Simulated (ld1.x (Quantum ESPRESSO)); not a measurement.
Ca (Z = 20): TM pseudisation with PBEsol, fully relativistic reference atom.

ld1.x (Quantum ESPRESSO) 7.5 input, shortened:

```
&input
   title='Ca', zed=20., rel=2, dft='PBESOL', iswitch=3,
   config='[Ar] 3d0 4s2 4p0', rel_dist='average'
 /
 &inputp
   pseudotype=2, tm=.true., lloc=1,
   nlcc=.true., new_core_ps=.true.
 /
3
4S  1  0   2.00   0.00  2.85  2.85  0.0
3D  3  2   0.00   0.00  2.05  2.05  0.0
4P  2  1   0.00   0.00  2.85  2.85  0.0
 &test
   configts(1)='3d0 4s2 4p0'
 /
```

Open shells are filled in proportion to 2j + 1 (rel_dist='average').

(1) Estimate the cutoffs (Ry, on a coarse ladder) from which the occupation-weighted sum of valence levels, in a spherical-Bessel basis at the reference potential, stays within 10 and 1 mRy of its value at 400 Ry.

(2) Does the potential have ghost states?

(3) Tests: 3d0 4s1 4p0; 3d0 4s1.5 4p0; 3d0 4s1 4p1; 3d0.5 4s1.5 4p0; 3d1 4s1 4p0; 3d0 4s0 4p2; 3d0 4s0 4p1. Which has the largest error in its energy relative to the reference configuration, and how large is it?

## Answers

(1) 6 Ry and 10 Ry. The cutoffs count occupied waves only; the empty 3d level needs 40 Ry at the loose tolerance.

(2) Ghost state, extra bound levels that the all-electron valence spectrum of the same l lacks: s at -65.7 eV. A true bound ghost makes a file unfit for plane-wave use.

(3) 3d1 4s1 4p0, with -133 meV (all-electron minus pseudo) on +2.28 eV.

Time and hardware: the run behind this needed 1.4 s of wall time on one thread (processor not recorded).
